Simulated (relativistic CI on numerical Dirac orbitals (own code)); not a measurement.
Radial parameters of Ts48+

Method of calculation: Dirac-Coulomb-Breit CI, orbitals from a KLI potential per configuration, model QED (radiative potential, 1s self-energy scaled to tabulated hydrogen-like ionisation energies up to Z = 110 and extrapolated), unscaled Slater integrals (own radial code, finite nucleus).

Slater integrals F^k, G^k are unscaled and averaged over j, outside the closed core [Kr] 4d10 4f14; ζ comes from projecting the Hamiltonian with its Breit term on Σ l·s of the shell.

- 5s²5p⁶5d: ζ(5d) = 176350 cm⁻¹; <r>(5d) = 0.4727, <r^2>(5d) = 0.252 (bohr units).
- 5s²5p⁶5f: ζ(5f) = 34826 cm⁻¹; <r>(5f) = 0.4845, <r^2>(5f) = 0.2666 (bohr units).
- 5s²5p⁵5d²: ζ(5p) = 1.8925e+06, F^2(5d,5d) = 216880, F^4(5d,5d) = 150570, F^2(5p,5d) = 221960, G^1(5p,5d) = 267920, G^3(5p,5d) = 172110, ζ(5d) = 176960 cm⁻¹; <r>(5p) = 0.4372, <r^2>(5p) = 0.2153, <r>(5d) = 0.4725, <r^2>(5d) = 0.2517 (bohr units).

(1) Give the Racah parameters of the d shell in 5s²5p⁵5d².

Averages of the first 10 configurations, taken without configuration mixing, which lowers the lowest level and can move excited configurations by several eV; other configurations of the list can lie among them:

| Configuration | Parity | States | Average energy above the lowest level (eV) |
| --- | --- | --- | --- |
| 5s²5p⁶5d | even | 10 | 34.3 |
| 5s²5p⁶5f | odd | 14 | 302.5 |
| 5s²5p⁵5d² | odd | 270 | 372.4 |
| 5s²5p⁶5g | even | 18 | 540.8 |
| 5s²5p⁶6s | even | 2 | 398.9 |
| 5s²5p⁵5d5f | even | 840 | 638.6 |
| 5s5p⁶5d² | even | 90 | 741.5 |
| 5s²5p⁵5d5g | odd | 1080 | 877.0 |
| 5s²5p⁶6p | odd | 6 | 570.4 |
| 5s5p⁶5d5f | odd | 280 | 1008.2 |

Answers

(1) B = F²/49 − 5F⁴/441 = 2719 cm⁻¹ and C = 35F⁴/441 = 11950 cm⁻¹.

The run behind this took 3 s of wall time on one thread of Arm Neoverse N1. The host was shared with other jobs.
